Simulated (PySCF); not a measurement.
Job file and geometry (Å, from GFN2-xTB) of an NMR shielding run on SMILES C1(C#N)=C[SiH2][C@]1(CC=C)F, C7H8FNSi, GIAO PBE0/pcSseg-1 NMR shielding, non-relativistic, gas phase in PySCF 2.14.0, density-fitted response routines; density fitting, a coarse starting grid and PySCF grid level 2 are the driver's defaults:

```
$ OMP_NUM_THREADS=1 python probes_run.py task.json out

{"job": {"kind": "nmr", "xc": "PBE0", "basis": "pcSseg-1"}, "charge": 0, "multiplicity": 1}
C      2.831402     0.440490    -0.209593
C      1.974327    -0.496511    -0.568272
C      0.687263    -0.774178     0.140415
C     -0.496417    -0.348167    -0.724059
F     -0.544276    -1.172290    -1.846488
Si    -0.801651     1.546121    -1.100512
C     -2.264325     0.921686    -0.068964
C     -1.829967    -0.350495     0.009397
C     -2.400911    -1.469522     0.629957
N     -2.839889    -2.399515     1.140744
H      3.741525     0.619316    -0.755684
H      2.667914     1.057578     0.659328
H      2.155523    -1.105151    -1.443470
H      0.641143    -0.223422     1.082385
H      0.598666    -1.844965     0.351489
H      0.111376     2.469811    -0.439708
H     -1.068897     1.829548    -2.502168
H     -3.171564     1.305983     0.368785
```

Problem. Write the output of this run.

Solution. 
```
coarse grid: 16336 points
cycle   1  E = -714.7314110456  dE =  1.428e+00  |g| = 6.429e-01  |ddm| = 4.108e+00
cycle   2  E = -714.5679062433  dE =  1.635e-01  |g| = 1.125e+00  |ddm| = 1.559e+00
cycle   3  E = -714.8079527372  dE = -2.400e-01  |g| = 2.358e-01  |ddm| = 1.107e+00
cycle   4  E = -714.8198254371  dE = -1.187e-02  |g| = 6.891e-02  |ddm| = 2.402e-01
cycle   5  E = -714.8206620482  dE = -8.366e-04  |g| = 2.480e-02  |ddm| = 7.025e-02
cycle   6  E = -714.8207852577  dE = -1.232e-04  |g| = 4.309e-03  |ddm| = 2.641e-02
cycle   7  E = -714.8207886910  dE = -3.433e-06  |g| = 1.938e-03  |ddm| = 5.287e-03
final grid: 155960 points
cycle   8  E = -714.8874589644  dE = -4.203e-05  |g| = 8.504e-03  |ddm| = 3.630e-02
cycle   9  E = -714.8874404312  dE =  1.853e-05  |g| = 1.235e-02  |ddm| = 2.076e-02
cycle  10  E = -714.8874769245  dE = -3.649e-05  |g| = 1.951e-03  |ddm| = 1.269e-02
cycle  11  E = -714.8874778118  dE = -8.873e-07  |g| = 3.843e-04  |ddm| = 1.849e-03
cycle  12  E = -714.8874778404  dE = -2.860e-08  |g| = 1.992e-04  |ddm| = 5.058e-04
cycle  13  E = -714.8874778479  dE = -7.526e-09  |g| = 6.080e-05  |ddm| = 1.972e-04
cycle  14  E = -714.8874778485  dE = -5.853e-10  |g| = 3.171e-05  |ddm| = 7.340e-05
cycle  15  E = -714.8874778487  dE = -2.192e-10  |g| = 5.150e-06  |ddm| = 2.898e-05
converged SCF energy = -714.8874778487

GIAO shielding tensors (ppm)
atom      isotropic    diamagn.    paramagn.     s11        s22        s33       span
  0 C       62.112     254.217    -192.104    -49.105     78.362    157.079    206.184
  1 C       41.104     256.646    -215.542    -86.795     45.000    165.107    251.902
  2 C      140.351     249.346    -108.996    125.577    142.354    153.120     27.543
  3 C       78.731     246.756    -168.025     54.453     68.659    113.080     58.627
  4 F      357.777     476.916    -119.139    340.004    361.265    372.062     32.058
  5 Si     382.847     880.041    -497.193    351.369    380.054    417.120     65.752
  6 C       21.355     253.239    -231.884    -98.983     -5.224    168.271    267.255
  7 C       37.514     264.345    -226.831    -74.364     48.973    137.935    212.299
  8 C       68.947     257.510    -188.563    -48.036    -39.270    294.145    342.181
  9 N      -64.664     340.796    -405.460   -206.833   -201.378    214.220    421.053
 10 H       26.172      28.124      -1.952     23.339     25.330     29.849      6.510
 11 H       26.255      32.071      -5.816     22.382     25.959     30.423      8.041
 12 H       25.123      30.980      -5.857     22.283     24.389     28.698      6.414
 13 H       29.664      33.613      -3.949     26.498     29.399     33.093      6.595
 14 H       28.412      31.832      -3.420     25.149     28.046     32.041      6.892
 15 H       26.852      29.608      -2.756     23.299     26.412     30.845      7.546
 16 H       26.933      28.845      -1.911     24.207     24.858     31.736      7.529
 17 H       24.227      30.705      -6.478     21.062     24.932     26.687      5.626
```

Problem. Turn these shieldings into chemical shifts. Chemical shifts δ = σref − σ; 13C (186.93 ppm) and 29Si (349.16 ppm) and 1H (31.72 ppm) vs TMS; CFCl3 for 19F (170.95 ppm); NH3 for 15N (267.73 ppm), all at this level.

Solution. Averaging equivalent atoms: C 6: 165.6; C 7: 149.4; C 1: 145.8; C 0: 124.8; C 8: 118.0; C 3: 108.2; C 2: 46.6; F 4: -186.8; Si 5: -33.7; N 9: 332.4; H 17: 7.49; H 12: 6.59; H 10: 5.54; H 11: 5.46; H 15: 4.87; H 16: 4.78; H 14: 3.30; H 13: 2.05 ppm. Unscaled 19F shifts against computed CFCl3 carry errors that often reach 10 to 50 ppm. Experimental scales use liquid or dissolved standards, which lie at an offset from isolated NH3 (liquid NH3: subtract about 20 ppm). Unscaled 15N shifts of sp2 nitrogen come out 20 to 40 ppm too high even then.

Size and cost of the density-fitted run: 217 basis functions, 55 s wall time on 1 thread of an Arm Neoverse V2, shared host; peak memory 0.92 GiB.
